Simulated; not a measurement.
`OCO[SiH2][SiH3]` + `[O]1[SiH2][S][GaH]1` → `OCO[SiH3]` + `[SiH3][Ga]1[O][SiH2][S]1`  (redistribution)

Program: an electronic-structure code. Geometries: PBE0-D4/def2-TZVP. ΔE: electronic, gas phase. CBS: MP2 limit from def2 TZ/QZ plus the TZ coupled-cluster correction, frozen cores. Functionals use def2-TZVPP. For Ga outer-core shells are correlated without core-valence functions, which leaves a few kJ/mol of doubt a bond. Scalar relativity is left out up to krypton. One conformer a species, not always the lowest.

`OCO[SiH2][SiH3]`:

Z-matrix (Å, degrees):
```
C
O 1 1.405
O 1 1.381 2 110.1
H 1 1.101 2 108.8 3 122.7
H 1 1.096 2 110.9 3 -117.1
Si 2 1.651 1 124.5 3 171.8
H 3 0.962 1 108.3 2 61.2
Si 6 2.349 2 112.5 1 -61.9
H 6 1.484 2 105.6 1 177.0
H 6 1.494 2 110.4 1 59.5
H 8 1.489 6 109.0 2 180.0
H 8 1.489 6 110.9 2 60.9
H 8 1.487 6 111.2 2 -59.9
```

`[O]1[SiH2][S][GaH]1`:

Cartesian coordinates in Å:
```
O -0.941 -0.651 0.278
Si 0.669 -0.829 -0.025
S 1.146 1.255 -0.400
Ga -1.009 1.161 0.050
H 1.424 -1.353 1.139
H 0.945 -1.668 -1.218
H -2.234 2.085 0.175
```

`OCO[SiH3]`:

Cartesian coordinates in Å:
```
O 1.054 -2.027 -0.327
C 0.054 -1.075 -0.308
O 0.559 0.148 0.166
Si -0.301 1.549 0.213
H 1.370 -2.152 0.573
H -0.789 -1.384 0.330
H -0.291 -0.975 -1.343
H 0.609 2.579 0.761
H -0.763 1.931 -1.150
H -1.501 1.406 1.085
```

`[SiH3][Ga]1[O][SiH2][S]1`:

Z-matrix (Å, degrees):
```
Si
S 1 2.165
Ga 1 2.613 2 54.4
O 1 1.646 2 98.6 3 0.0
H 1 1.485 2 111.4 3 118.8
H 1 1.485 2 111.4 3 -118.8
Si 3 2.386 1 167.0 2 180.0
H 7 1.485 3 108.9 1 -60.7
H 7 1.484 3 109.4 1 179.1
H 7 1.485 3 108.9 1 58.9
```

| species | revPBE energy (Eh) |
| --- | --- |
| `OCO[SiH2][SiH3]` | -772.28177 |
| `[O]1[SiH2][S][GaH]1` | -2689.44156 |
| `OCO[SiH3]` | -481.63992 |
| `[SiH3][Ga]1[O][SiH2][S]1` | -2980.09577 |

Problem. Work out ΔE.

Solution. ΔE = (-481.63992) + (-2980.09577) − (-772.28177) − (-2689.44156) = -0.01236 Eh = -7.8 kcal/mol. CCSD(T)/CBS gives -9.1 kcal/mol.

Largest T1 diagnostic among the species: 0.015.

Leaving LDA and LC-ωPBE aside and taking each functional with its dispersion term where it has one, the values, not all of them listed here, spread over 3.2 kcal/mol, from B2PLYP to B97M-V. LDA lies +1.1 kcal/mol from PBE without D4.

Wall-clock times of runs on species here (7 to 13 atoms): PBE0-D4/def2-TZVPP single point (4 runs), 3 to 5.5 s each on 2 to 4 threads, plus one NVIDIA H100 GPU for one of the runs; B97M-V/def2-TZVPP single point (4 runs), 4.4 to 15 s each on 2 to 4 threads, plus one NVIDIA H100 GPU for one of the runs; PBE0-D4/def2-TZVP relaxation (4 runs), 27 to 87 s each on 2 to 4 threads, plus one NVIDIA H100 GPU for one of the runs; PBE0-D4/def2-TZVP vibrational analysis (4 runs), 1.8 to 3.8 min each on 2 to 4 threads, plus one NVIDIA H100 GPU for one of the runs. They ran on AMD EPYC 7R13 or Arm Neoverse V1. The hosts and some GPUs were shared, and the program was a development build.
